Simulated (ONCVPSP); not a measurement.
## thorium: excitation energies, all-electron against ONCV

| Item | Value |
| --- | --- |
| Element | thorium |
| Generator | ONCVPSP 4.0.1 |
| Type | optimised norm-conserving Vanderbilt (ONCV) |
| Functional | PBE |
| Relativity | scalar-relativistic |
| Frozen core | [Xe] 4f14 5d10 |
| Valence charge | 12 |
| Reference configuration | 6s2 6p6 6d2 7s2 |
| Partial waves | 6s+7s: rc 2.00 bohr, ncon 3, nbas 8, qcut 4.8 1/bohr, 2 projectors; 6p: rc 2.85 bohr, ncon 4, nbas 8, qcut 6 1/bohr, 2 projectors, debl 0.9 Ha; 6d: rc 4.00 bohr, ncon 3, nbas 8, qcut 3.4 1/bohr, 2 projectors, debl 2.5 Ha; f scattering state at 0.47 Ha: rc 4.15 bohr, ncon 4, nbas 9, qcut 2.6 1/bohr, 2 projectors, debl 0.8 Ha |
| Local potential | polynomial inside 1.30 bohr (lpopt 2, dvloc0 0 Ha) |
| Core correction | none |

In the f channel the program set the typed energies aside and used -0.140, 0.660 Ha.

Energies are relative to the spin-unpolarised reference configuration 6s2 6p6 6d2 7s2; without spin polarisation the order of configurations can differ from experiment.

| valence configuration | charge | ΔE all-electron (eV) | error AE − PS (meV) |
| --- | --- | --- | --- |
| 6s2 6p6 6d2 7s1 | +1 | 6.886 | -4.6 |
| 6s2 6p6 6d2 7s0 | +2 | 19.070 | -21 |
| 6s2 6p6 6d1 7s0 | +3 | 37.888 | +4.7 |
| 6s2 6p6 6d2 7s1 7p1 | 0 | 3.258 | -1.6 |

Levels in the configuration 6s2 6p6 6d1 7s0:

```tsv
level	all-electron (eV)	pseudo (eV)
6s	-68.181	-68.156
6p	-45.226	-45.213
6d	-22.874	-22.811
```

Note: no bound ghost flagged; GHOST(+) flagged for f at 24.1 eV, s at 30.4 eV, p at 84.8 eV, d at 252.7 eV.

Cost: the ONCVPSP run behind this took 5.2 s of wall time on one thread (processor not recorded).
